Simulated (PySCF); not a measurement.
# Quadrupole couplings in In(OCMe2)Cl3, C3H6Cl3InO

Geometry (Å), atoms numbered from 1 in this order:
```xyz
14

In   -0.500   -0.997   -2.304
O    -0.447   -0.919   -0.060
C    -0.007   -0.037    0.679
C    -0.109   -0.215    2.153
C     0.619    1.197    0.130
H     0.894   -0.143    2.603
H    -0.702    0.613    2.575
H    -0.574   -1.177    2.398
H    -0.110    1.692   -0.535
H     1.464    0.898   -0.515
H     0.959    1.889    0.909
Cl    1.826   -0.842   -2.645
Cl   -1.696    0.996   -2.668
Cl   -1.635   -2.996   -2.675
```

Calculated values (PySCF 2.14 with density-fitted X2C routines): field gradients with picture change, PBE0/pcSseg-1 (x2c-TZVPall-2c with s functions decontracted on In), 2c X2C, spin–orbit coupling included (SNSO), no solvent, Gaussian nuclear model, PBE0-D3(BJ)/def2-SVP geometry.

Quadrupole moments (barn): 115In 0.77, 35Cl -0.08165, 17O -0.02558.

Problem. Give Vzz, the asymmetry η and eQq/h.

Solution. 
```json
{"nucleus": "115In", "atoms": "In1", "Vzz (au)": "2.244", "η": "0.19", "eQq/h (MHz)": "406.0"}
{"nucleus": "35Cl", "atoms": "Cl12/Cl13/Cl14", "Vzz (au)": "2.159", "η": "0.08", "eQq/h (MHz)": "-41.4"}
{"nucleus": "17O", "atoms": "O2", "Vzz (au)": "-1.596", "η": "0.03", "eQq/h (MHz)": "9.59"}
```

Problem. Where would the pure NQR of 35Cl at Cl12/Cl13/Cl14 lie?

Solution. I = 3/2: ν = ½|eQq/h|(1 + η²/3)^½ = 21 MHz, an estimate for the free molecule; solids mostly lie some per cent lower.

Problem. What do the heavy atoms' gradients become without picture change?

Solution. 
| atoms | with picture change | without |
| --- | --- | --- |
| In1 | 2.244 | 2.490 |

Vzz in au. Without picture change the untransformed operator acts on decoupled orbitals, whose amplitude near the nucleus is too large.

Time and hardware: the PySCF run behind this (14 atoms in its input) took 6.4 min of wall time on one thread of Arm Neoverse V2, with a peak memory of 1.9 GiB. The host was shared, so the time is rough.
